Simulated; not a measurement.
Values are calculated unless marked as measured or tabulated.
Fm, 100 electrons, occupied as [Xe] 4f14 5d10 5f12.25 6s1.75 6p6 7s2 (fractional occupations, a model configuration).

Level of theory: Dirac Kohn-Sham, PBE, spin-unpolarised, spherical densities, finite nucleus; open shells fill j = l - 1/2 first; Fermi nuclear charge, rms radius 5.89 fm (estimated from 0.836 A^(1/3) + 0.57 fm) (a radial shooting solver on a logarithmic mesh with Libxc functionals).

Energy parts (eV):
| part | energy |
|---|---|
| total | -949152.42 |
| kinetic | 1221515.28 |
| electron-nucleus | -2505397.25 |
| Hartree | 349993.17 |
| exchange-correlation | -15263.62 |

Orbitals (lengths in bohr, moments of r in powers of bohr; <r^-3> diverges for s and p1/2):
orbital,occ.,eigenvalue (eV),<r>,<r^-3>
1s1/2,2,-142136.6,0.01201,-
2s1/2,2,-27425.17,0.04948,-
2p1/2,2,-26565.27,0.03950,-
2p3/2,4,-20719.06,0.05089,48060
3s1/2,2,-7100.168,0.1294,-
3p1/2,2,-6697.162,0.1208,-
3p3/2,4,-5320.985,0.1412,12370
3d3/2,4,-4685.512,0.1211,2221
3d5/2,6,-4421.062,0.1270,1620
4s1/2,2,-1891.454,0.2792,-
4p1/2,2,-1703.104,0.2760,-
4p3/2,4,-1329.551,0.3147,3419
4d3/2,4,-1031.828,0.3084,586.5
4d5/2,6,-965.4978,0.3195,414.9
4f5/2,6,-573.1670,0.3022,107.6
4f7/2,8,-554.7458,0.3075,99.49
5s1/2,2,-432.9103,0.5677,-
5p1/2,2,-354.9382,0.5844,-
5p3/2,4,-258.3145,0.6660,878.3
5d3/2,4,-144.1009,0.7284,129.1
5d5/2,6,-129.8250,0.7564,89.42
6s1/2,1.75,-59.3737,1.257,-
6p1/2,2,-36.2943,1.404,-
6p3/2,4,-21.7399,1.698,120.1
5f5/2,6,-5.7983,1.107,12.04
7s1/2,2,-4.0617,3.852,-
5f7/2,6.25,-3.8562,1.159,10.63

The highest occupied level is 5f7/2 at -3.856 eV. The density falls to 0.001 e/bohr^3 at r = 5.02 bohr. The electron density at the nucleus is 1.217e+07 e/bohr^3.

Run time: the run behind this took 0.23 s of wall time on one thread (processor not recorded).
